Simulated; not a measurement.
Relaxation of (Me2In-mu-CCH)2 (C8H14In2) with RKS PBE-D4/def2-SVP.

```sh
$ dft run in.yaml --threads 2 --pin off --events-out ev --progress --plain --max-ram 22528MiB --backend cuda --devices 0, --max-vram 18GiB
```

```yaml
crystal:
  periodic: [false, false, false]
  atoms:
    - {symbol: In, position_ang: [-0.931000, 1.285170, 0.468420]}
    - {symbol: C, position_ang: [-1.098880, 1.190270, 2.680460]}
    - {symbol: C, position_ang: [-1.583060, 2.410150, -1.330890]}
    - {symbol: C, position_ang: [-1.411290, -0.875470, -0.295640]}
    - {symbol: C, position_ang: [-2.514320, -1.294790, -0.592930]}
    - {symbol: In, position_ang: [0.867830, -1.199110, -0.460520]}
    - {symbol: C, position_ang: [1.487520, -2.494040, 1.220970]}
    - {symbol: C, position_ang: [1.315940, -1.278010, -2.625470]}
    - {symbol: C, position_ang: [1.360090, 0.949610, 0.271780]}
    - {symbol: C, position_ang: [2.291520, 1.605730, 0.699380]}
    - {symbol: H, position_ang: [-0.588320, 0.284940, 3.006340]}
    - {symbol: H, position_ang: [-0.604410, 2.057730, 3.115640]}
    - {symbol: H, position_ang: [-2.136450, 1.161970, 3.007330]}
    - {symbol: H, position_ang: [-1.270880, 3.452010, -1.294900]}
    - {symbol: H, position_ang: [-1.137300, 1.923840, -2.197980]}
    - {symbol: H, position_ang: [-2.668470, 2.357980, -1.407960]}
    - {symbol: H, position_ang: [-3.469900, -1.682880, -0.839330]}
    - {symbol: H, position_ang: [1.179160, -2.061440, 2.170990]}
    - {symbol: H, position_ang: [2.572270, -2.594100, 1.208500]}
    - {symbol: H, position_ang: [1.041230, -3.481840, 1.112970]}
    - {symbol: H, position_ang: [2.394320, -1.231580, -2.772900]}
    - {symbol: H, position_ang: [0.845010, -0.449630, -3.151560]}
    - {symbol: H, position_ang: [0.945140, -2.218460, -3.031800]}
    - {symbol: H, position_ang: [3.114260, 2.181960, 1.039090]}
basis:
  gaussian: {orbitals: def2-SVP}
hamiltonian: {xc: pbe, dispersion: d4}
scf: {lower_state_search: "off"}
output: {orbitals: {seedname: orbitals}}
relax: {f_tol: 0.03, max_steps: 70}
```

Run time 19 s (2 threads of AMD EPYC 7R13 on a shared host and a share (18 GiB) of an NVIDIA H100 80GB HBM3), peak host memory 0.93 GiB.

Positions (Å) and forces (eV/Å) at steps 1, 2, 3, 4, 6, 7, 8 of 8:

```xyz
24
step=1 energy=-18850.3856 eV
In   -0.931    1.285    0.468   -0.382    0.490    0.187
C    -1.099    1.190    2.680    0.018    0.053   -0.947
C    -1.583    2.410   -1.331    0.301   -0.431    0.789
C    -1.411   -0.875   -0.296    1.979    0.730    0.463
C    -2.514   -1.295   -0.593   -1.200   -0.572   -0.285
In    0.868   -1.199   -0.461    0.349   -0.461   -0.174
C     1.488   -2.494    1.221   -0.244    0.475   -0.638
C     1.316   -1.278   -2.625   -0.168    0.033    0.826
C     1.360    0.950    0.272   -1.636   -1.231   -0.703
C     2.292    1.606    0.699    1.094    0.748    0.368
H    -0.588    0.285    3.006    0.284   -0.501    0.120
H    -0.604    2.058    3.116    0.292    0.500    0.184
H    -2.136    1.162    3.007   -0.619   -0.020    0.122
H    -1.271    3.452   -1.295    0.213    0.588    0.077
H    -1.137    1.924   -2.198    0.263   -0.291   -0.421
H    -2.668    2.358   -1.408   -0.597   -0.063    0.005
H    -3.470   -1.683   -0.839   -0.861   -0.319   -0.217
H     1.179   -2.061    2.171   -0.209    0.302    0.494
H     2.572   -2.594    1.208    0.612   -0.022   -0.027
H     1.041   -3.482    1.113   -0.284   -0.535   -0.092
H     2.394   -1.232   -2.773    0.607    0.044   -0.041
H     0.845   -0.450   -3.152   -0.296    0.491   -0.219
H     0.945   -2.218   -3.032   -0.235   -0.528   -0.193
H     3.114    2.182    1.039    0.722    0.519    0.324
24
step=2 energy=-18850.5881 eV
In   -0.967    1.328    0.487    0.121   -0.162   -0.055
C    -1.168    1.214    2.634   -0.007   -0.047   -0.148
C    -1.556    2.458   -1.258    0.099   -0.090    0.096
C    -1.366   -0.878   -0.330   -0.238   -0.114    0.006
C    -2.490   -1.364   -0.550    0.270    0.047    0.077
In    0.924   -1.276   -0.482   -0.083    0.114    0.052
C     1.483   -2.522    1.203   -0.087    0.117   -0.027
C     1.337   -1.289   -2.611   -0.064    0.113    0.100
C     1.349    0.894    0.301    0.403    0.322    0.072
C     2.321    1.610    0.615   -0.328   -0.253   -0.191
H    -0.658    0.289    2.948    0.042   -0.093    0.105
H    -0.667    2.087    3.083    0.054    0.103    0.101
H    -2.227    1.184    2.938   -0.133   -0.001    0.066
H    -1.227    3.507   -1.193    0.032    0.140   -0.004
H    -1.085    1.965   -2.124    0.021   -0.003   -0.144
H    -2.653    2.407   -1.352   -0.141    0.023   -0.053
H    -3.462   -1.804   -0.730   -0.099   -0.015   -0.029
H     1.123   -2.040    2.129   -0.001   -0.006    0.084
H     2.581   -2.622    1.238    0.110   -0.013    0.030
H     1.024   -3.519    1.099   -0.053   -0.144    0.019
H     2.426   -1.225   -2.776    0.132    0.017   -0.057
H     0.837   -0.419   -3.073   -0.010    0.027   -0.069
H     0.951   -2.221   -3.056   -0.050   -0.090   -0.069
H     3.172    2.235    0.861    0.008    0.009    0.039
24
step=3 energy=-18850.6051 eV
In   -0.925    1.272    0.467   -0.009   -0.005   -0.010
C    -1.165    1.164    2.616    0.021   -0.005    0.000
C    -1.502    2.433   -1.267   -0.002   -0.005   -0.012
C    -1.404   -0.943   -0.287   -0.239    0.015   -0.081
C    -2.525   -1.432   -0.520    0.296    0.069    0.085
In    0.900   -1.243   -0.467    0.072   -0.081   -0.035
C     1.440   -2.490    1.229    0.028    0.036    0.008
C     1.310   -1.231   -2.600   -0.038   -0.011   -0.007
C     1.408    0.940    0.235    0.215    0.182    0.199
C     2.380    1.647    0.566   -0.281   -0.211   -0.171
H    -0.670    0.240    2.974   -0.024    0.018   -0.004
H    -0.673    2.043    3.073   -0.010    0.000    0.039
H    -2.236    1.147    2.895    0.004   -0.006    0.005
H    -1.170    3.484   -1.165   -0.003   -0.005   -0.017
H    -1.040    1.979   -2.164   -0.001    0.021    0.032
H    -2.604    2.398   -1.366   -0.006    0.028   -0.025
H    -3.498   -1.872   -0.714    0.052    0.033    0.014
H     1.078   -2.019    2.163    0.005   -0.009   -0.020
H     2.543   -2.585    1.269   -0.006   -0.017    0.039
H     0.990   -3.496    1.125   -0.008    0.002   -0.001
H     2.401   -1.169   -2.778   -0.002    0.008    0.001
H     0.809   -0.364   -3.072    0.009   -0.019    0.021
H     0.920   -2.167   -3.045    0.005    0.013   -0.041
H     3.233    2.265    0.831   -0.079   -0.052   -0.017
24
step=4 energy=-18850.6246 eV
In   -0.929    1.275    0.472    0.036   -0.048   -0.023
C    -1.187    1.150    2.623   -0.018    0.030   -0.006
C    -1.467    2.449   -1.272   -0.016    0.013    0.028
C    -1.381   -0.923   -0.286    0.066    0.030    0.010
C    -2.473   -1.476   -0.488   -0.099   -0.045   -0.010
In    0.927   -1.276   -0.476   -0.037    0.056    0.016
C     1.428   -2.487    1.257    0.019   -0.025   -0.022
C     1.287   -1.204   -2.617    0.019   -0.031    0.008
C     1.390    0.914    0.250   -0.058   -0.050   -0.013
C     2.375    1.624    0.505    0.091    0.072    0.019
H    -0.700    0.224    2.978    0.009   -0.019   -0.014
H    -0.706    2.022    3.106   -0.002    0.008    0.007
H    -2.261    1.126    2.889   -0.013    0.001    0.000
H    -1.123    3.495   -1.164    0.006    0.010    0.004
H    -0.988    1.992   -2.158    0.015   -0.012    0.001
H    -2.566    2.433   -1.404   -0.003    0.006   -0.002
H    -3.432   -1.953   -0.665    0.055    0.010    0.010
H     1.033   -1.994    2.164   -0.018    0.026    0.006
H     2.527   -2.586    1.346    0.010   -0.002    0.003
H     0.977   -3.493    1.162   -0.005   -0.011   -0.003
H     2.372   -1.125   -2.818    0.007    0.002   -0.001
H     0.773   -0.319   -3.036   -0.015    0.020    0.009
H     0.891   -2.118   -3.098   -0.004   -0.006   -0.006
H     3.235    2.247    0.730   -0.042   -0.037   -0.022
24
step=6 energy=-18850.6292 eV
In   -0.922    1.267    0.471   -0.014    0.019    0.010
C    -1.238    1.160    2.617   -0.003   -0.014    0.011
C    -1.435    2.494   -1.245    0.010    0.010   -0.016
C    -1.381   -0.919   -0.268   -0.180   -0.104   -0.023
C    -2.433   -1.557   -0.449    0.141    0.081    0.015
In    0.927   -1.273   -0.472    0.015   -0.023   -0.005
C     1.414   -2.494    1.257   -0.007    0.008    0.017
C     1.279   -1.195   -2.614   -0.009    0.015   -0.008
C     1.389    0.914    0.243    0.110    0.085    0.012
C     2.401    1.613    0.427   -0.104   -0.079   -0.009
H    -0.762    0.234    2.993   -0.012    0.023   -0.011
H    -0.778    2.036    3.114   -0.010   -0.010   -0.007
H    -2.322    1.132    2.844    0.022    0.002   -0.001
H    -1.071    3.530   -1.098   -0.012   -0.021   -0.005
H    -0.951    2.060   -2.141   -0.009    0.007    0.022
H    -2.532    2.504   -1.391    0.014    0.004    0.004
H    -3.351   -2.112   -0.610    0.023    0.012    0.007
H     0.994   -2.005    2.158    0.012   -0.014   -0.026
H     2.512   -2.583    1.367   -0.016   -0.003   -0.001
H     0.970   -3.502    1.147    0.011    0.010    0.003
H     2.364   -1.110   -2.818   -0.010   -0.005   -0.002
H     0.760   -0.306   -3.022    0.011   -0.020    0.011
H     0.882   -2.107   -3.101    0.008    0.008    0.003
H     3.284    2.220    0.592    0.008    0.007   -0.004
24
step=7 energy=-18850.6297 eV
In   -0.924    1.270    0.472   -0.007    0.008    0.004
C    -1.241    1.162    2.617    0.002   -0.009    0.004
C    -1.434    2.497   -1.244    0.006    0.001   -0.009
C    -1.381   -0.919   -0.267   -0.092   -0.051   -0.010
C    -2.430   -1.561   -0.448    0.068    0.041    0.003
In    0.928   -1.274   -0.473    0.008   -0.011   -0.003
C     1.414   -2.495    1.257   -0.004    0.009    0.011
C     1.279   -1.195   -2.615   -0.008    0.010   -0.003
C     1.389    0.916    0.241    0.042    0.035    0.005
C     2.402    1.610    0.426   -0.041   -0.034    0.003
H    -0.761    0.237    2.992   -0.005    0.011   -0.001
H    -0.784    2.039    3.115   -0.004   -0.005   -0.004
H    -2.324    1.130    2.846    0.010    0.001   -0.005
H    -1.068    3.532   -1.100   -0.004   -0.011    0.001
H    -0.951    2.060   -2.139   -0.006    0.006    0.006
H    -2.531    2.511   -1.390    0.008    0.001    0.003
H    -3.345   -2.120   -0.609    0.016    0.007    0.006
H     0.990   -2.007    2.155    0.006   -0.009   -0.009
H     2.512   -2.581    1.371   -0.007    0.001   -0.002
H     0.974   -3.504    1.147    0.003    0.004   -0.002
H     2.363   -1.110   -2.822   -0.003   -0.002    0.003
H     0.758   -0.306   -3.019    0.005   -0.009    0.000
H     0.880   -2.106   -3.103    0.002    0.002    0.003
H     3.286    2.215    0.591    0.006    0.005   -0.005
24
step=8 energy=-18850.6300 eV
In   -0.924    1.271    0.472    0.000    0.001    0.000
C    -1.242    1.163    2.617    0.000    0.000    0.000
C    -1.432    2.499   -1.244    0.000    0.000    0.000
C    -1.386   -0.916   -0.265    0.001    0.001    0.001
C    -2.426   -1.568   -0.451    0.000   -0.001   -0.001
In    0.926   -1.273   -0.473    0.000    0.000    0.000
C     1.413   -2.492    1.257   -0.001    0.000    0.000
C     1.274   -1.194   -2.614   -0.001    0.000    0.000
C     1.389    0.918    0.243   -0.001    0.000   -0.001
C     2.405    1.606    0.427    0.001   -0.001    0.001
H    -0.758    0.243    2.995    0.000    0.001    0.000
H    -0.791    2.044    3.114   -0.001    0.000    0.000
H    -2.325    1.127    2.844    0.000    0.000    0.000
H    -1.064    3.533   -1.098    0.000    0.000    0.000
H    -0.951    2.061   -2.139    0.000    0.000    0.001
H    -2.529    2.516   -1.388    0.000    0.001    0.000
H    -3.335   -2.136   -0.613    0.000   -0.002    0.000
H     0.986   -2.009    2.156    0.000    0.000    0.000
H     2.511   -2.575    1.371    0.000    0.001    0.000
H     0.977   -3.504    1.144    0.001    0.000    0.000
H     2.358   -1.110   -2.822   -0.001    0.000    0.000
H     0.754   -0.306   -3.020    0.000    0.000    0.000
H     0.876   -2.105   -3.101    0.000    0.000    0.000
H     3.294    2.206    0.588    0.001    0.000   -0.001
```

In the def2 sets In takes a core potential; there is no spin–orbit coupling.
